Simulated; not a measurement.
The numbers below are computed, except where a source is named.
Task: Coulomb parameter of the 6d shell of neutral lawrencium in the model configuration [Rn] 5f14 6d0.5 7s1.5 7p1, as a second difference U = [E(n + 0.25) + E(n - 0.25) - 2 E(n)] / (0.25)^2 with all orbitals relaxed. "Bare": the charge of the atom changes with n. "Screened": the 7s shell takes up the change at fixed total charge, which measures U(6d,6d) + U(7s,7s) - 2 U(6d,7s). Level of theory: scalar-relativistic Kohn-Sham, PBE, spin-unpolarised, spherical densities, finite nucleus; Fermi nuclear charge, rms radius 5.95 fm (estimated from 0.836 A^(1/3) + 0.57 fm) (a radial shooting solver on a logarithmic mesh with Libxc functionals). Estimate both.

Result: U(bare) = 5.964 eV, U(screened by 7s) = 0.114 eV, against the Slater integral F0(6d,6d) = 8.472 eV with frozen orbitals. The step up makes a negative ion, whose loosely bound charge lowers the bare value.

Time and hardware: 5 timed runs behind this took 0.2 to 0.21 s of wall time each (median 0.21 s), on one thread (processor not recorded).
